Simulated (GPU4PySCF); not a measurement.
C4H14Al2O6, neutral, multiplicity 1. Atoms are numbered in the order given.

```xyz
26

Al     1.3843    -0.1282    -0.0300
Al    -1.3842     0.1252     0.0301
O      0.1068     1.1979     0.0780
H      0.1629     2.0437    -0.3671
O      2.2115    -0.4469     1.4128
C      3.5757    -0.3708     1.7409
H      4.2118    -0.3120     0.8493
H      3.7730     0.5112     2.3617
H      3.8705    -1.2579     2.3121
O      2.2750     0.0045    -1.4676
C      1.8246     0.1636    -2.7895
H      2.3246     1.0197    -3.2568
H      2.0589    -0.7279    -3.3821
H      0.7395     0.3292    -2.8499
O     -0.1066    -1.2007    -0.0768
H     -0.1628    -2.0464     0.3686
O     -2.2762    -0.0069     1.4670
C     -1.8266    -0.1568     2.7902
H     -2.0713     0.7342     3.3792
H     -2.3185    -1.0163     3.2596
H     -0.7400    -0.3109     2.8531
O     -2.2096     0.4421    -1.4143
C     -3.5745     0.3757    -1.7414
H     -3.8701     1.2767    -2.2900
H     -3.7732    -0.4907    -2.3832
H     -4.2091     0.2953    -0.8504
```

Geometry optimised at ωB97X-D3(BJ)/def2-TZVP. The isomer is the one that the SMILES or the coordinates give; other isomers of the formula were not compared. Other conformers were not sampled.

Computed with PBE/def2-TZVPD run with GPU4PySCF.

ESP charges are fitted to the potential on shells at 1.4 to 2.0 van der Waals radii. Atomic charges (e):

```json
[
 {"atom": "Al1", "ESP fit": "1.16", "MBIS": "1.85"},
 {"atom": "Al2", "ESP fit": "1.22", "MBIS": "1.85"},
 {"atom": "O3", "ESP fit": "[?]", "MBIS": "-1.14"},
 {"atom": "H4", "ESP fit": "0.42", "MBIS": "0.54"},
 {"atom": "O5", "ESP fit": "[?]", "MBIS": "-0.84"},
 {"atom": "C6", "ESP fit": "0.05", "MBIS": "0.01"},
 {"atom": "H7", "ESP fit": "[?]", "MBIS": "0.07"},
 {"atom": "H8", "ESP fit": "[?]", "MBIS": "0.07"},
 {"atom": "H9", "ESP fit": "[?]", "MBIS": "0.07"},
 {"atom": "O10", "ESP fit": "[?]", "MBIS": "-0.83"},
 {"atom": "C11", "ESP fit": "0.11", "MBIS": "0.00"},
 {"atom": "H12", "ESP fit": "[?]", "MBIS": "0.07"},
 {"atom": "H13", "ESP fit": "[?]", "MBIS": "0.07"},
 {"atom": "H14", "ESP fit": "[?]", "MBIS": "0.06"},
 {"atom": "O15", "ESP fit": "[?]", "MBIS": "-1.13"},
 {"atom": "H16", "ESP fit": "0.42", "MBIS": "0.54"},
 {"atom": "O17", "ESP fit": "[?]", "MBIS": "-0.83"},
 {"atom": "C18", "ESP fit": "0.10", "MBIS": "0.00"},
 {"atom": "H19", "ESP fit": "[?]", "MBIS": "0.07"},
 {"atom": "H20", "ESP fit": "[?]", "MBIS": "0.07"},
 {"atom": "H21", "ESP fit": "[?]", "MBIS": "0.06"},
 {"atom": "O22", "ESP fit": "[?]", "MBIS": "-0.84"},
 {"atom": "C23", "ESP fit": "0.07", "MBIS": "0.01"},
 {"atom": "H24", "ESP fit": "[?]", "MBIS": "0.07"},
 {"atom": "H25", "ESP fit": "[?]", "MBIS": "0.07"},
 {"atom": "H26", "ESP fit": "[?]", "MBIS": "0.07"}
]
```

Q: What belongs in the gaps? (Estimate from the structure and the level; the computed values follow.)

A: 
- O3, ESP fit: -0.76
- O5, ESP fit: -0.54
- H7, ESP fit: 0.00
- H8, ESP fit: 0.04
- H9, ESP fit: 0.04
- O10, ESP fit: -0.56
- H12, ESP fit: 0.03
- H13, ESP fit: 0.03
- H14, ESP fit: -0.04
- O15, ESP fit: -0.75
- O17, ESP fit: -0.58
- H19, ESP fit: 0.04
- H20, ESP fit: 0.03
- H21, ESP fit: -0.04
- O22, ESP fit: -0.56
- H24, ESP fit: 0.04
- H25, ESP fit: 0.04
- H26, ESP fit: -0.01
